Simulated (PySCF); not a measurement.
Bonding in `[O]=[Mn](=[O])(=[O])[O-]`

Compound: MnO₄ (charge -1 and singlet state).
Numbering: `[O:1]=[Mn:2](=[O:3])(=[O:4])[O-:5]`

Structure used (PBE0-D3(BJ)/def2-TZVP), in Å, numbered top down from 1:
```xyz
5
MnO4 angstrom
O      0.3350   -1.1599    0.8674
Mn     0.1702   -0.1131   -0.3097
O     -0.3738    1.2565    0.2702
O     -0.8558   -0.6773   -1.3766
O      1.5747    0.1269   -1.0008
```

Bond orders from the PBE0/pcSseg-2 density (PySCF). Isolated species at its PBE0-D3(BJ)/def2-TZVP geometry, gas phase. The pcSseg-2 basis has no diffuse functions, a weakness for an anion.

(1) Where do the orders between heavy atoms depart from those drawn in the SMILES?

(2) Give the Mayer order of every bond, beside its length.

(3) Sum the orders of all bonds at each heavy atom with more than one neighbour and set the sums beside the valence in the SMILES.

Results:

(1) The largest departure is 0.526, at Mn2–O5 (drawn single, 1.526). Drawn single, order above 1.12: Mn2–O5 (1.526). Drawn double or triple, more than 0.30 short of the drawn order: O1–Mn2 (1.526), Mn2–O3 (1.526) and Mn2–O4 (1.526). The SMILES, with its formal charges, is one Lewis structure only.

(2) 
| bond | drawn as | length (Å) | Mayer order |
| --- | --- | --- | --- |
| O1–Mn2 | double | 1.584 | 1.526 |
| Mn2–O3 | double | 1.584 | 1.526 |
| Mn2–O4 | double | 1.584 | 1.526 |
| Mn2–O5 | single | 1.584 | 1.526 |

(3) Mn2 6.104 (drawn 7). Orders between atoms that aren't bonded are not in these sums.

Mayer orders depend on the basis set.
The closed-shell solution of the metal species wasn't tested for stability.

Run time: the PBE0/pcSseg-2 NMR shielding run behind this (5 atoms in its input) took 50 s of wall time on one thread of Arm Neoverse N1, with a peak memory of 0.8 GiB. The host was shared with other jobs, which can slow a run.
